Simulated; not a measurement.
A made-up structure of C2H2NSi, doublet:

```
6
angstrom
C 1.5120 -0.5319 -0.9322
N 0.4591 -0.4878 -0.4828
Si -1.3761 -0.6970 0.1248
C -1.3188 0.7703 1.0008
H 2.4952 -0.5694 -1.3496
H 0.6723 -0.3454 0.5044
```

It is relaxed with PBE-D4/def2-SVP and then PBE0-D4/def2-TZVP. Atoms count as bonded within 1.22 times the sum of their covalent radii (H–H: 0.88 Å). The end point is not checked to be a true minimum.

**Question.** Does its bonding change? (A judgement: the text doesn't fix the answer.)

**Answer.** By the calculation: No: no bond forms or breaks.

Where it ends: The first stage lowers the energy by 1.79 eV in 14 steps. It ends as C₂H₂NSi ([C][Si][NH][CH]):
```xyz
6
angstrom
C 1.4037 -0.8097 -1.1212
N 0.5752 -0.3672 -0.3120
Si -1.3959 -0.6900 -0.1215
C -1.4676 0.3867 1.2582
H 2.4719 -0.6656 -1.2633
H 0.8565 0.2846 0.4251
```

Labels in which every atom is bracketed show which atoms are joined, not bond orders.

For scale, one of the runs: PBE0-D4/def2-TZVP relaxation, 142 basis functions, launched by `dft run in.yaml --threads 2 --pin off --events-out ev --progress --plain --max-ram 4352MiB`. Hardware: 2 CPU threads of an Arm Neoverse V1, shared host. Wall time about 100 s.
